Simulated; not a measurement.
`CS[Si](Cl)(Cl)SC` + H₂ → `CS[SiH](Cl)Cl` + CH₃SH at 500 K and 1 bar (hydrogenolysis of the Si–S bond).

Calculated with an electronic-structure code (gas phase, PBE0-D4/def2-TZVP geometries, no zero-point term in ΔE). CBS: MP2 limit from def2 TZ/QZ plus the TZ coupled-cluster correction, frozen cores. This one scheme is used for every species. One conformer a species, not always the lowest.

```
           species  CCSD(T)/CBS energy (Eh)  H − E (kJ/mol)  S (J/(mol·K))
`CS[Si](Cl)(Cl)SC`              -2084.07539           286.3          542.5
                H₂                 -1.17544            41.0          145.5
   `CS[SiH](Cl)Cl`              -1647.00366           183.9          436.4
             CH₃SH               -438.22835           145.1          283.7
```

H − E and S are ideal-gas, rigid-rotor, harmonic terms from PBE0-D4/def2-TZVP, for one conformer and one mirror image of each species. For small species the MP2-based limit differs from directly extrapolated CCSD(T) by up to some mEh (0.8 for H₂); such offsets cancel only in part. 1 Eh = 2625.50 kJ/mol, R = 8.31446 J/(mol·K).

Problem. By hand: ΔE, ΔH, ΔS and ΔG.

Solution. ΔE = (-1647.00366) + (-438.22835) − (-2084.07539) − (-1.17544) = 0.01882 Eh = 49.4 kJ/mol. Δ(H − E) = 183.9 + 145.1 − 286.3 − 41.0 = 1.7, so ΔH = 51.1 kJ/mol. ΔS = 436.4 + 283.7 − 542.5 − 145.5 = 32.1 J/(mol·K). ΔG = 51.1 − 500 × (32.1)/1000 = 35.0 kJ/mol.

Problem. By hand: the equilibrium constant, and the temperature at which ΔG would vanish if ΔH and ΔS stayed fixed.

Solution. log₁₀ K = −ΔG/(RT ln 10) = -3.7. ΔG = 0 at ΔH/ΔS = 1592 K.

ΔH outweighs TΔS. A doubt of 5 kJ/mol in ΔE shifts log₁₀ K by 0.5 here. Other conformers and mirror images would add mixing entropy, several J/(mol·K) or more a flexible species. Modes under 60 cm⁻¹, often nearly free rotors, make the harmonic entropy too high. These are equilibria of isolated gas molecules and say nothing of rates. Largest T1 diagnostic: 0.010 (customary marks: 0.02 for closed shells, 0.045 for open ones).

Wall times of runs on species here (2 to 13 atoms): PBE0-D4/def2-TZVP relaxation (4 runs), 0.15 s to 1.7 min each on 2 to 4 threads, plus one NVIDIA H100 GPU for one of the runs; PBE0-D4/def2-TZVP vibrational analysis (4 runs), 0.15 s to 8.4 min each on 2 to 4 threads, plus one NVIDIA H100 GPU for one of the runs. They ran on AMD EPYC 7R13 or Intel Xeon 6975P-C (where recorded). Some hosts and some GPUs were shared, and the program was a development build.
